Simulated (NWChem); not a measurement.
|  | SMILES | formula | geometry optimised at |
|---|---|---|---|
| A | O[SiH2][SiH2]F | Si2H5OF | B3LYP/6-31G* (spherical d) |
| B | [NH2][GaH][F] | GaNH3F | B3LYP/6-31G* (spherical d) |
| C | [SH][Ba][Cl] | BaHSCl | PBE0/def2-SVP |
| D | [CH3][Cd][Br] | CH3BrCd | PBE0/def2-SVP |

### Question
Rank by vertical ionisation energy (ΔSCF), lowest first, as NWChem gives it at Hartree-Fock/def2-SVPD; def2 core potentials past Kr. Flexible species stand in one conformer each, which need not be the lowest.

### Answer
C (7.26 eV), B (8.83 eV), D (9.14 eV), A (9.95 eV)
